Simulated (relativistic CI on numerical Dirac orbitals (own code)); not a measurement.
Radial parameters of Rg⁵⁸⁺

Calculated at this level of theory: Dirac-Coulomb-Breit CI, separate exchange-only KLI orbitals for each configuration, model QED, unscaled Slater integrals (own radial code, finite nucleus).

Slater integrals F^k, G^k are unscaled and averaged over j, outside the closed core [Ar] 3d10 4p6 4d10; ζ comes from projecting the Hamiltonian with its Breit term on Σ l·s of the shell.

- 4s2 4f7: F^2(4f,4f) = 457890, F^4(4f,4f) = 300630, F^6(4f,4f) = 220580, ζ(4f) = 92246 cm⁻¹; <r>(4f) = 0.2329, <r^2>(4f) = 0.06151 (bohr units).
- 4s2 4f6 5s: F^2(4f,4f) = 460170, F^4(4f,4f) = 302220, F^6(4f,4f) = 221770, ζ(4f) = 93329, G^3(4f,5s) = 64493 cm⁻¹; <r>(4f) = 0.2319, <r^2>(4f) = 0.06098, <r>(5s) = 0.4023, <r^2>(5s) = 0.1812 (bohr units).
- 4s2 4f5 5s2: F^2(4f,4f) = 462570, F^4(4f,4f) = 303890, F^6(4f,4f) = 223030, ζ(4f) = 94419 cm⁻¹; <r>(4f) = 0.2309, <r^2>(4f) = 0.06042 (bohr units).

Averages of the first 6 configurations, taken without configuration mixing, which lowers the lowest level and can move excited configurations by several eV; other configurations of the list can lie among them:

```
Configuration  Parity  States  Average energy above the lowest level (eV)
      4s2 4f7     odd    3432                                       134.4
   4s2 4f6 5s    even    6006                                       732.0
  4s2 4f5 5s2     odd    2002                                      1348.4
       4s 4f8    even    6006                                      2113.5
          4f9     odd    2002                                      4097.6
      4f7 5s2     odd    3432                                      5316.4
```

The calculation behind this needed 0.69 s of wall time on one thread (processor not recorded).
